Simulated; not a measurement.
`C=C(C=O)CC` + `BN[SiH3]` → `BN(C)[SiH3]` + `C=C(C)C=O` at 700 K and 1 bar (substitution at a C–C bond).

Calculated with an electronic-structure code (gas phase, PBE0-D4/def2-TZVP geometries, no zero-point term in ΔE). CCSD(T)/CBS adds triple-zeta CCSD(T) − MP2 to the extrapolated MP2 energy (def2 sets, frozen cores). One conformer a species, not always the lowest.

```json
{"species": "`C=C(C=O)CC`", "CCSD(T)/CBS energy (Eh)": "-270.22541", "H − E (kJ/mol)": "395.9", "S (J/(mol·K))": "468.9"}
{"species": "`BN[SiH3]`", "CCSD(T)/CBS energy (Eh)": "-372.22946", "H − E (kJ/mol)": "227.4", "S (J/(mol·K))": "384.8"}
{"species": "`BN(C)[SiH3]`", "CCSD(T)/CBS energy (Eh)": "-411.47782", "H − E (kJ/mol)": "317.6", "S (J/(mol·K))": "440.1"}
{"species": "`C=C(C)C=O`", "CCSD(T)/CBS energy (Eh)": "-230.96479", "H − E (kJ/mol)": "303.9", "S (J/(mol·K))": "414.4"}
```

H − E and S are ideal-gas, rigid-rotor, harmonic terms from PBE0-D4/def2-TZVP, for one conformer and one mirror image of each species. 1 Eh = 2625.50 kJ/mol, R = 8.31446 J/(mol·K).

Task: By hand: ΔE, ΔH, ΔS and ΔG.

Result: ΔE = (-411.47782) + (-230.96479) − (-270.22541) − (-372.22946) = 0.01226 Eh = 32.2 kJ/mol. Δ(H − E) = 317.6 + 303.9 − 395.9 − 227.4 = -1.8, so ΔH = 30.4 kJ/mol. ΔS = 440.1 + 414.4 − 468.9 − 384.8 = 0.8 J/(mol·K). ΔG = 30.4 − 700 × (0.8)/1000 = 29.8 kJ/mol.

Task: By hand: the equilibrium constant, and the temperature at which ΔG would vanish if ΔH and ΔS stayed fixed.

Result: log₁₀ K = −ΔG/(RT ln 10) = -2.2. ΔG = 0 at ΔH/ΔS = 38000 K, far beyond where these terms or the molecules hold.

The number of gas molecules stays the same, so ΔS is small and ΔH decides. A doubt of 5 kJ/mol in ΔE shifts log₁₀ K by 0.4 here. Other conformers and mirror images would add mixing entropy, several J/(mol·K) or more a flexible species. These are equilibria of isolated gas molecules and say nothing of rates. Largest T1 diagnostic: 0.014 (customary marks: 0.02 for closed shells, 0.045 for open ones).

Wall times of runs on species here (9 to 14 atoms): PBE0-D4/def2-TZVP relaxation (4 runs), 9 to 52 s each; PBE0-D4/def2-TZVP vibrational analysis (4 runs), 32 s to 3.8 min each. They ran on 2 to 4 threads of Arm Neoverse V1 or Arm Neoverse V2 (where recorded). Some hosts were shared, and the program was a development build.
